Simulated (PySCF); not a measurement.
## Highest orbital energy against ionisation energy along group 16

Calculated with PySCF 2.14, no spin-orbit coupling. Each cell gives −ε(HOMO) / ΔSCF in eV; NIST values include spin-orbit coupling, (s) semi-empirical, (t) theoretical.

```tsv
species	UHF	LDA	PBE	PBE0	r2SCAN	NIST (lowest levels)
O⁺ (def2-TZVPPD, non-relativistic)	36.213 / 34.584	26.435 / 35.583	26.368 / 35.280	28.980 / 35.316	27.298 / 35.486	35.121
S⁺ (def2-TZVPPD, non-relativistic)	23.460 / 22.716	17.892 / 23.402	17.929 / 23.320	19.495 / 23.384	18.471 / 23.521	23.338
Se⁺ (def2-TZVPPD, non-relativistic)	21.425 / 20.836	16.455 / 21.467	16.423 / 21.306	17.865 / 21.400	16.926 / 21.578	21.196 ± 0.01
Te⁺ (def2-TZVPPD with the def2 core potential (28 electrons), ECP)	18.835 / 18.359	14.590 / 18.932	14.530 / 18.752	15.795 / 18.857	14.992 / 19.009	18.6 ± 0.4
Po⁺ (def2-TZVPPD with the def2 core potential (60 electrons), ECP)	17.907 / 17.475	13.902 / 18.045	13.807 / 17.837	15.013 / 17.940	14.257 / 18.074	19.3 ± 1.7 (s)
```

How far is −ε(HOMO) from ΔSCF on average for each method, and why?

UHF 0.77 eV; LDA -5.63 eV; PBE -5.49 eV; PBE0 -3.95 eV; r2SCAN -5.14 eV. Hartree-Fock orbital energies lack relaxation and so exceed the ΔSCF value; semilocal functionals have convex E(N) from self-interaction, so their HOMO lies far too high; exact exchange moves hybrids part of the way back.

Timing: 5 of the runs behind this (PySCF) took 0.15 to 0.96 s of wall time each (median 0.36 s), on one thread of Arm Neoverse V2. The hosts were shared with other jobs, which can slow a run. Work shared with other runs, such as the integrals, isn't counted.
